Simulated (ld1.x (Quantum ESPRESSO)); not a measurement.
**Configuration tests for Xe (PAW)**

ld1.x (Quantum ESPRESSO) 7.5 input, shortened:

```
&input
   title='Xe', zed=54., rel=2, dft='BP', iswitch=3,
   config='[Xe] 4f-2', rel_dist='average'
 /
 &inputp
   pseudotype=3, lpaw=.true., tm=.true., lloc=-1, rcloc=1.00,
   nlcc=.true., new_core_ps=.true., rcore=1.15,
   which_augfun='BESSEL', rmatch_augfun=0.80
 /
7
4S  1  0   2.00   0.00  1.05  1.40  0.0
5S  2  0   2.00   0.00  1.05  1.40  0.0
4P  2  1   6.00   0.00  1.05  1.30  0.0
5P  3  1   6.00   0.00  1.05  1.30  0.0
4D  3  2  10.00   0.00  1.20  1.30  0.0
4D  3  2   0.00  -3.20  1.20  1.30  0.0
4F  4  3  -2.00   0.10  0.95  1.20  0.0
 &test
   configts(1)='4s2 4p6 4d10 5s2 5p6'
 /
```

Open shells are filled in proportion to 2j + 1 (rel_dist='average').

Energies are relative to the spin-unpolarised reference configuration 4s2 4p6 4d10 5s2 5p6; without spin polarisation the order of configurations can differ from experiment. Not all tests gave a result: test run stopped at test 4 of 7 (negative rho).

```tsv
valence configuration	charge	ΔE all-electron (eV)	error AE − PS (meV)
4s2 4p6 4d10 5s2 5p5	+1	12.676	+1.0
4s2 4p6 4d10 5s2 5p4	+2	34.581	+8.0
4s2 4p6 4d10 5s2 5p3	+3	66.486	+28
```

Levels in the configuration 4s2 4p6 4d10 5s2 5p4:

```
   level  all-electron (eV)  pseudo (eV)
4s j=1/2           -218.689     -218.743
4p j=1/2           -171.116     -171.163
4p j=3/2           -158.795     -158.832
4d j=3/2            -81.847      -81.887
4d j=5/2            -79.854      -79.891
5s j=1/2            -39.422      -39.438
5p j=1/2            -27.821      -27.806
5p j=3/2            -26.274      -26.263
```

ld1.x printed “convergence not achieved” for 2 of the counted tests; their residual had stalled under 1e-8, short of the target of 1e-14.

The ghost test of this file was not conclusive.

Cost: the run behind this needed 10 s on one thread (processor not recorded).
